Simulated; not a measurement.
Input:

Input:
```yaml
crystal:
  periodic: [false, false, false]
  atoms:
    - {symbol: Y, position_ang: [1.01640728, 0.13564828, -0.17817957]}
    - {symbol: F, position_ang: [-0.81143802, 1.08007044, -0.85717577]}
    - {symbol: F, position_ang: [-0.22216813, -1.19532226, 1.00014909]}
basis:
  gaussian:
    orbitals: def2-TZVP
hamiltonian:
  xc: b3lyp
  dispersion: d3bj
total_charge: 1
relax: {f_tol: 0.002, max_steps: 150}
```

Question: What final total energy does it print?

Answer: -238.01630 Eh (B3LYP-D3(BJ)/def2-TZVP). The basis has 102 functions.
